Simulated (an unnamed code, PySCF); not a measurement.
C4H2Br2, SMILES C#C/C(Br)=C\Br. Atoms are numbered in the order given.

```xyz
8

C      2.7810     0.1257     0.0000
C      1.5759     0.2650     0.0000
C      0.1749     0.4526     0.0000
Br    -0.4144     2.2570     0.0000
C     -0.7579    -0.5154     0.0000
Br    -0.3350    -2.3283     0.0000
H      3.8476    -0.0056     0.0000
H     -1.8250    -0.2900     0.0000
```

Geometry optimised at PBE0-D3(BJ)/def2-SVP. The structure was generated by enumeration; whether it is a known compound was not checked.

Two levels are set side by side: PBE-D3(BJ)/def2-SVP (unnamed code) and PBE0-D3(BJ)/def2-SVP (unnamed code). Each level has its own optimised geometry; the coordinates shown are those of the second. Frequencies come from the Hessian of PySCF at each geometry. Differences are taken from unrounded values.

```
quantity                            PBE0-D3(BJ)
----------------------------------  -----------
mean bond length (Å)                      1.414
bond C1–C2 (Å)                            1.213
bond C2–C3 (Å)                            1.414
bond C3–Br4 (Å)                           1.898
bond C3–C5 (Å)                            1.344
bond C5–Br6 (Å)                           1.862
bond C1–H7 (Å)                            1.075
bond C5–H8 (Å)                            1.091
highest harmonic wavenumber (cm⁻¹)         3488
mean harmonic wavenumber (cm⁻¹)            1034
zero-point energy (kcal/mol)              26.61
```

Question: What does PBE-D3(BJ) give, and how far is it from PBE0-D3(BJ)? (An estimate is asked for; the answer gives what the named calculation found.)

Answer: 
```
quantity                            PBE-D3(BJ)  PBE-D3(BJ) minus PBE0-D3(BJ)
----------------------------------  ----------  ----------------------------
mean bond length (Å)                     1.425                         0.011
bond C1–C2 (Å)                           1.226                         0.013
bond C2–C3 (Å)                           1.412                        -0.002
bond C3–Br4 (Å)                          1.922                         0.024
bond C3–C5 (Å)                           1.358                         0.014
bond C5–Br6 (Å)                          1.877                         0.016
bond C1–H7 (Å)                           1.081                         0.007
bond C5–H8 (Å)                           1.098                         0.008
highest harmonic wavenumber (cm⁻¹)        3406                           -82
mean harmonic wavenumber (cm⁻¹)            991                           -43
zero-point energy (kcal/mol)             25.50                         -1.11
```

Exact exchange shortens and stiffens bonds; PBE has none. Differences between two approximate levels are no errors against the true value.
